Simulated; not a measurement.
`[SiH3][O][SbH2]` + `NC(Cl)=[Se]` → `[SiH3]NC(Cl)=[Se]` + `[OH][SbH2]` at 298.15 K and 1 bar (ligand exchange at the Si–O bond).

Calculated with an electronic-structure code (gas phase, PBE0-D4/def2-TZVP geometries, no zero-point term in ΔE). CBS: MP2 limit from def2 TZ/QZ plus the TZ coupled-cluster correction, frozen cores. def2 core potentials past Kr. For Sb, Se outer-core shells are correlated without core-valence functions, which leaves a few kJ/mol of doubt a bond. Scalar relativity is left out up to krypton. One conformer a species, not always the lowest.

| species | CCSD(T)/CBS energy (Eh) | H − E (kJ/mol) | S (J/(mol·K)) |
| --- | --- | --- | --- |
| `[SiH3][O][SbH2]` | -607.29789 | 130.6 | 354.2 |
| `NC(Cl)=[Se]` | -2954.42713 | 104.5 | 307.8 |
| `[SiH3]NC(Cl)=[Se]` | -3244.72566 | 150.7 | 354.7 |
| `[OH][SbH2]` | -316.98030 | 82.9 | 277.2 |

H − E and S are ideal-gas, rigid-rotor, harmonic terms from PBE0-D4/def2-TZVP, for one conformer and one mirror image of each species. 1 Eh = 2625.50 kJ/mol, R = 8.31446 J/(mol·K).

Q: By hand: ΔE, ΔH, ΔS and ΔG.

A: ΔE = (-3244.72566) + (-316.98030) − (-607.29789) − (-2954.42713) = 0.01906 Eh = 50.0 kJ/mol. Δ(H − E) = 150.7 + 82.9 − 130.6 − 104.5 = -1.5, so ΔH = 48.5 kJ/mol. ΔS = 354.7 + 277.2 − 354.2 − 307.8 = -30.1 J/(mol·K). ΔG = 48.5 − 298.15 × (-30.1)/1000 = 57.5 kJ/mol.

Q: By hand: the equilibrium constant, and the temperature at which ΔG would vanish if ΔH and ΔS stayed fixed.

A: log₁₀ K = −ΔG/(RT ln 10) = -10.1. ΔH and −TΔS have one sign here, so there is no such temperature.

ΔH outweighs TΔS. A doubt of 5 kJ/mol in ΔE shifts log₁₀ K by 0.9 here. Other conformers and mirror images would add mixing entropy, several J/(mol·K) or more a flexible species. Modes under 60 cm⁻¹, often nearly free rotors, make the harmonic entropy too high. These are equilibria of isolated gas molecules and say nothing of rates. Largest T1 diagnostic: 0.016 (customary marks: 0.02 for closed shells, 0.045 for open ones).

Wall-clock times of runs on species here (5 to 9 atoms): PBE0-D4/def2-TZVP relaxation (4 runs), 8.5 to 77 s each; PBE0-D4/def2-TZVP vibrational analysis (4 runs), 27 s to 2.8 min each. They ran on 2 to 4 threads of various AMD EPYC and Arm Neoverse processors (where recorded). Some hosts were shared, so the times are rough. The program was a development build.
